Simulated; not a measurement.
Results of a calculation; reference values are marked as such.
All-electron atom: Zr4+ in [Kr]. Level of theory: scalar-relativistic Kohn-Sham, LDA (Slater exchange, VWN5 correlation), spin-polarised, spherical densities, finite nucleus; Fermi nuclear charge, rms radius 4.2694 fm (a radial shooting solver on a logarithmic mesh with Libxc functionals).

Unscreened Slater integrals over Kohn-Sham orbitals (cm^-1). They are taken over the spin-up orbitals.

integral    value
F0(4p,4p)  150200
F2(4p,4p)   79379
F0(4p,4s)  157430
G1(4p,4s)  106880
F0(4p,3d)  194130
F2(4p,3d)   44881
G1(4p,3d)   14693
G3(4p,3d)   14081
F0(4p,3p)  193610
F2(4p,3p)   45599
G0(4p,3p)   11685
G2(4p,3p)   13817
F0(4s,4s)  166010
F0(4s,3d)  211210
G2(4s,3d)   17836
F0(4s,3p)  210620
G1(4s,3p)   16498
F0(3d,3d)  442730
F2(3d,3d)  216540
F4(3d,3d)  137220
F0(3d,3p)  432250
F2(3d,3p)  208560
G1(3d,3p)  246190
G3(3d,3p)  155310
F0(3p,3p)  427740
F2(3p,3p)  214990

Time and hardware: the run behind this needed 0.22 s on one thread (processor not recorded).
